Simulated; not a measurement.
Consider the redistribution: `C[SiH](F)CN` + `N[SiH](F)[SeH]` → `C[SiH](F)[SeH]` + `NC[SiH](N)F`.

Computed with an electronic-structure code on PBE0-D4/def2-TZVP structures; ΔE is electronic, products minus reactants. CBS: MP2 limit from def2 TZ/QZ plus the TZ coupled-cluster correction, frozen cores. Functionals use def2-TZVPP. B3LYP here is the variant with VWN-RPA as its local correlation; programs differ in this. For Se outer-core shells are correlated without core-valence functions, which leaves a few kJ/mol of doubt a bond. Scalar relativity is left out up to krypton. Each species was taken in one conformer, which may not be the lowest.

```json
{"level": "r2SCAN-D4", "ΔE (kcal/mol)": "-2.5", "difference from CCSD(T)/CBS": "0.0"}
{"level": "PBE0-D4", "ΔE (kcal/mol)": "-2.6", "difference from CCSD(T)/CBS": "-0.1"}
{"level": "B3LYP-D4", "ΔE (kcal/mol)": "-2.7", "difference from CCSD(T)/CBS": "-0.2"}
{"level": "ωB97M-V", "ΔE (kcal/mol)": "-2.7", "difference from CCSD(T)/CBS": "-0.2"}
{"level": "HF/def2-TZVPP", "ΔE (kcal/mol)": "-1.9", "difference from CCSD(T)/CBS": "0.6"}
{"level": "MP2/def2-TZVPP", "ΔE (kcal/mol)": "-2.6", "difference from CCSD(T)/CBS": "-0.1"}
{"level": "CCSD/def2-TZVPP", "ΔE (kcal/mol)": "-2.4", "difference from CCSD(T)/CBS": "0.1"}
{"level": "CCSD(T)/def2-TZVPP", "ΔE (kcal/mol)": "-2.5", "difference from CCSD(T)/CBS": "0.0"}
{"level": "HF/CBS(def2)", "ΔE (kcal/mol)": "-1.9", "difference from CCSD(T)/CBS": "0.6"}
{"level": "CCSD/CBS(def2)", "ΔE (kcal/mol)": "-2.4", "difference from CCSD(T)/CBS": "0.1"}
{"level": "CCSD(T)/CBS", "ΔE (kcal/mol)": "-2.5", "difference from CCSD(T)/CBS": "0"}
```

Largest T1 diagnostic among the species: 0.010.

CCSD(T)/CBS has its own doubt, a few kJ/mol and more with outer-core shells, so smaller differences from it don't rank the levels.

Wall-clock times of runs on species here (8 to 13 atoms): PBE0-D4/def2-TZVPP single point (4 runs), 2.8 to 3.9 s each; B3LYP-D4/def2-TZVPP single point (4 runs), 3.9 to 6.5 s each; PBE0-D4/def2-TZVP relaxation (4 runs), 21 to 45 s each; CCSD(T)/def2-TZVPP single point (4 runs), 99 s to 5.3 min each. They ran on 4 threads of various Arm Neoverse and Intel Xeon processors (where recorded). Some hosts were shared, so the times are rough. The program was a development build.
